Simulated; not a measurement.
The numbers below are computed, except where a source is named.
All-electron atom: Ru VI in [Kr] 4d3 (the NIST ground configuration). Code: a radial shooting solver on a logarithmic mesh with Libxc functionals. Model: Dirac Kohn-Sham, PBE, spin-unpolarised, spherical densities, finite nucleus; open shells fill j = l - 1/2 first; Fermi nuclear charge, rms radius 4.4809 fm.

Unscreened Slater integrals over Kohn-Sham orbitals (cm^-1). Large and small components are both included. Empty in this configuration: 4d5/2.

F0(4d3/2,4d3/2): 151280
F2(4d3/2,4d3/2): 77583
F0(4d3/2,4p3/2): 164170
F2(4d3/2,4p3/2): 83496
G1(4d3/2,4p3/2): 105610
G3(4d3/2,4p3/2): 65306
F0(4d3/2,4p1/2): 165670
G1(4d3/2,4p1/2): 105190
F0(4d3/2,4s1/2): 169710
G2(4d3/2,4s1/2): 78610
F0(4d3/2,4d5/2): 150750
F2(4d3/2,4d5/2): 77325
G2(4d3/2,4d5/2): 77290
G4(4d3/2,4d5/2): 51324
F0(4p3/2,4p3/2): 181350
F2(4p3/2,4p3/2): 95890
F0(4p3/2,4p1/2): 183450
G2(4p3/2,4p1/2): 96763
F0(4p3/2,4s1/2): 189080
G1(4p3/2,4s1/2): 128530
F0(4p3/2,4d5/2): 163480
F2(4p3/2,4d5/2): 82993
G1(4p3/2,4d5/2): 104820
G3(4p3/2,4d5/2): 64801
F0(4p1/2,4p1/2): 185640
F0(4p1/2,4s1/2): 191530
G1(4p1/2,4s1/2): 131090
F0(4p1/2,4d5/2): 164950
G3(4p1/2,4d5/2): 64370
F0(4s1/2,4s1/2): 198100
F0(4s1/2,4d5/2): 168930
G2(4s1/2,4d5/2): 77757
F0(4d5/2,4d5/2): 150230
F2(4d5/2,4d5/2): 77077
F4(4d5/2,4d5/2): 51183

Cost: the calculation behind this took 0.11 s on one thread (processor not recorded).
